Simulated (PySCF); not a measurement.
Predicted microwave data (PBE0/def2-SVPD in PySCF (dipole) on a GFN2-xTB geometry, gas phase) for one isomer of C5H8O3:

```
Rotational constants : A = 4112, B = 1515, C = 1202 MHz
Dipole components    : |μa| = 4.47 D, |μb| = 3.42 D, |μc| = 0.65 D
Inertial defect      : -36.20 u·Å²
κ                    : -0.79
```

Task: Which structure is it? (One computed conformer of each.)
A. `[CH3:1][O:2][CH2:3][C:4](=[C:5]=[O:6])[O:7][CH3:8]` with C1–O2–C3–C4 -63°, O2–C3–C4–C5 -80°, C3–C4–O7–C8 109°
B. `[CH3:1][O:2][CH2:3]/[CH:4]=[CH:5]/[C:6](=[O:7])[OH:8]` with C1–O2–C3–C4 180°, O2–C3–C4–C5 0°, C4–C5–C6–O7 180°, C5–C6–O8–H 180°
C. `[CH3:1][CH2:2][C@@H:3]1[CH2:4][O:5][C:6](=[O:7])[O:8]1` with C1–C2–C3–C4 179° (4-ethyl-1,3-dioxolan-2-one)
D. `[O:1]=[C:2]([OH:3])[C@H:4]1[CH2:5][CH2:6][CH2:7][O:8]1` with O1–C2–O3–H -1°, O1–C2–C4–C5 -72°, C2–C4–C5–C6 120°, C4–C5–C6–C7 -22°, C5–C6–C7–O8 37°, C6–C7–O8–C4 -39°
E. `[CH3:1][C@H:2]([CH:3]=[O:4])[CH2:5][O:6][CH:7]=[O:8]` with C1–C2–C3–O4 -127°, C1–C2–C5–O6 -64°, C2–C5–O6–C7 -77°, C5–O6–C7–O8 1°

Result: C. It is CC[C@@H]1COC(=O)O1, an asymmetric top, point group C1. The candidates at the same level (rigid rotor, commonest isotopes):

```json
{"SMILES": "O=C(O)[C@H]1CCCO1", "A (MHz)": "4145", "B (MHz)": "1530", "C (MHz)": "1420", "μa (D)": "0.32", "μb (D)": "2.10", "μc (D)": "0.42", "Δ (u·Å²)": "-96.17", "point group": "C1", "rotor": "near-prolate asymmetric top"}
{"SMILES": "COC/C=C/C(=O)O", "A (MHz)": "6339", "B (MHz)": "820.0", "C (MHz)": "732.8", "μa (D)": "2.77", "μb (D)": "3.00", "μc (D)": "0.00", "Δ (u·Å²)": "-6.38", "point group": "Cs", "rotor": "near-prolate asymmetric top"}
{"SMILES": "COCC(=C=O)OC", "A (MHz)": "2403", "B (MHz)": "1583", "C (MHz)": "1098", "μa (D)": "0.67", "μb (D)": "2.31", "μc (D)": "0.79", "Δ (u·Å²)": "-69.51", "point group": "C1", "rotor": "asymmetric top"}
{"SMILES": "C[C@H](C=O)COC=O", "A (MHz)": "3369", "B (MHz)": "1290", "C (MHz)": "1119", "μa (D)": "0.24", "μb (D)": "3.18", "μc (D)": "0.19", "Δ (u·Å²)": "-90.38", "point group": "C1", "rotor": "asymmetric top"}
{"SMILES": "CC[C@@H]1COC(=O)O1", "A (MHz)": "4112", "B (MHz)": "1515", "C (MHz)": "1202", "μa (D)": "4.47", "μb (D)": "3.42", "μc (D)": "0.65", "Δ (u·Å²)": "-36.20", "point group": "C1", "rotor": "asymmetric top"}
```

`O=C(O)[C@H]1CCCO1` has C 18 % too high; `COCC(=C=O)OC` has A 42 % too low; `C[C@H](C=O)COC=O` has A 18 % too low; `COC/C=C/C(=O)O` has A 54 % too high. No structure here is proved a minimum.

Run times: 5 timed runs behind this (TDDFT PBE0/def2-SVPD; inputs of 16 atoms) needed 35 to 89 s of wall time each (median 50 s), on one thread of Arm Neoverse N1 or Arm Neoverse V2 (where recorded). Some hosts were shared with other jobs.
